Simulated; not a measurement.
The aim was a calculation of HIn (SMILES [InH]), singlet, geometry from GFN2-xTB (such geometries of metal compounds can be far from the true shape) (core potentials on In) with HF/def2-SVP.

Here is a job for the program.
Input:
```yaml
crystal:
  periodic: [false, false, false]
  atoms:
    - {symbol: In, position_ang: [-0.00000000, -0.00000000, -0.03940380]}
    - {symbol: H, position_ang: [0.00000000, 0.00000000, 1.93078643]}
basis:
  gaussian:
    orbitals: def2-SVP
hamiltonian:
  xc: hf
scf:
  occupations: {method: fixed}
```

Output, abridged:

```
Error: invalid value for `basis.gaussian`: such a run doesn't read scf.occupations; remove what it names
```

Question: Diagnose this run.

Answer: A plane-wave key was typed in a Gaussian-basis run. The program stops before any SCF cycle: `Error: invalid value for 'basis.gaussian': such a run doesn't read scf.occupations; remove what it names`. Mend: drop it.
```diff
   xc: hf
-scf:
-  occupations: {method: fixed}
```
The mended run converges to -189.76996 Eh.
